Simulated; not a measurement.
Values are calculated unless marked as measured or tabulated.
H, 1 electrons, occupied as 1s1. Level of theory: Dirac Kohn-Sham, BLYP, spin-unpolarised, spherical densities, finite nucleus; Gaussian nuclear charge, rms radius 0.8783 fm (a radial shooting solver on a logarithmic mesh with Libxc functionals).

Normalised radial functions P(r) = r R(r) (large component), r in bohr:

```
   r/bohr * 1s1/2 (the largest magnitude, 0.701, reaches the edge; | marks zero)
  0.05034 |      *
   0.0586 |       *
  0.06877 |         *
  0.08006 |          *
   0.0932 |            *
   0.1094 |              *
   0.1273 |                *
   0.1482 |                  *
    0.174 |                     *
   0.2025 |                        *
   0.2358 |                           *
   0.2767 |                               *
   0.3221 |                                  *
   0.3749 |                                      *
     0.44 |                                          *
   0.5122 |                                             *
   0.5963 |                                                *
   0.6998 |                                                   *
   0.8147 |                                                     *
   0.9484 |                                                      *
    1.113 |                                                      *
    1.296 |                                                     *
    1.508 |                                                  *
     1.77 |                                              *
    2.061 |                                         *
    2.399 |                                   *
    2.815 |                            *
    3.277 |                      *
    3.815 |                *
    4.477 |          *
    5.212 |      *
    6.068 |   *
```

1s1/2: eigenvalue -6.531 eV, 0 radial nodes, <r> = 1.64 bohr, 90 % of the charge inside 2.97 bohr.

Run time: the calculation behind this needed 0.07 s (wall time) on one thread (processor not recorded).
